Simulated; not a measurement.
Reactions of `B[SiH](B)[SiH2]C`.

Calculated with an electronic-structure code (gas phase, PBE0-D4/def2-TZVP geometries, no zero-point term in ΔE). CBS: MP2 limit from def2 TZ/QZ plus the TZ coupled-cluster correction, frozen cores. This one scheme is used for every species. Functionals use def2-TZVPP. Each species was taken in one conformer, which may not be the lowest.

```csv
reaction,ωB97X-V (eV),PBE-D4 (eV),CCSD(T)/CBS(def2) (eV)
`B[SiH](B)[SiH2]C` + H₂S → `B[SiH](S)[SiH2]C` + BH₃,-0.58,-0.40,-0.56
`B[SiH](B)[SiH2]C` + `OB(O)S` → `C[SiH2]SB(O)O` + `B[SiH2]B`,-0.56,-0.35,-0.55
`B[SiH](B)[SiH2]C` → `B[SiH2]B` + `C[SiH]`,2.70,2.81,2.63
`B[SiH](B)[SiH2]C` + fluoromethane → `B[SiH](B)CF` + `C[SiH3]`,0.38,0.60,0.45
```

Largest T1 diagnostic: 0.015, for `B[SiH2]B`.

Wall-clock times of runs on species here: PBE0-D4/def2-TZVP vibrational analysis (7 runs), 2.9 to 88 s each. They ran on 2 to 4 threads of Arm Neoverse V1 or Arm Neoverse V2 (where recorded). Some shared hosts; development build.
